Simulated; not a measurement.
One change: `N[SiH2]C(O)=[Se]` becomes `N[SiH2]C=[Se]`.

PBE0-D4/def2-TZVP geometries, multiplicity 1. Each molecule was computed in one conformer, which needn't be the lowest.

Scalar relativity is left out up to krypton. Spin–orbit coupling is left out; it splits and shifts lone-pair levels of the heavy atoms by tenths of an eV.

| property | `N[SiH2]C(O)=[Se]` |
| --- | --- |
| HOMO energy (PBE/def2-TZVPP) / eV | -5.48 |
| HOMO–LUMO gap (PBE/def2-TZVPP) / eV | 2.53 |
| LUMO energy (PBE/def2-TZVPP) / eV | -2.96 |
| HOMO energy (ωB97M-V/def2-TZVPP) / eV | -8.68 |
| HOMO–LUMO gap (PBE0/def2-TZVPP) / eV | 4.45 |
| size of the dipole moment (ωB97M-V/def2-TZVPP) / D | 1.06 |

Task: Give the same properties after the change, and the shifts. (Best estimate.)

Result: Computed: 
```
                                          property  `N[SiH2]C=[Se]`  shift
                 HOMO energy (PBE/def2-TZVPP) / eV            -5.21   0.27
               HOMO–LUMO gap (PBE/def2-TZVPP) / eV             1.41  -1.12
                 LUMO energy (PBE/def2-TZVPP) / eV            -3.80  -0.84
             HOMO energy (ωB97M-V/def2-TZVPP) / eV            -8.50   0.18
              HOMO–LUMO gap (PBE0/def2-TZVPP) / eV             3.39  -1.06
size of the dipole moment (ωB97M-V/def2-TZVPP) / D             1.18   0.12
```

With PBE0 the HOMO rises by 0.22 eV and the LUMO falls by 0.84 eV, so the gap narrows by about 1.06 eV. PBE moves the HOMO by 0.27 eV and ωB97M-V by 0.18 eV. Dipoles are sizes alone; their direction can turn.

Wall times of runs on species here (9 to 10 atoms): PBE0-D4/def2-TZVPP single point (2 runs), 3 to 3.9 s each; B97M-V/def2-TZVPP single point, 11 s; wB97M-V/def2-TZVPP single point (2 runs), 11 to 15 s each; PBE0-D4/def2-TZVP relaxation (2 runs), 29 to 81 s each; PBE0-D4/def2-TZVP vibrational analysis, 3 min. They ran on 4 threads of Arm Neoverse V1. The hosts were shared with other jobs. The program was a development build.
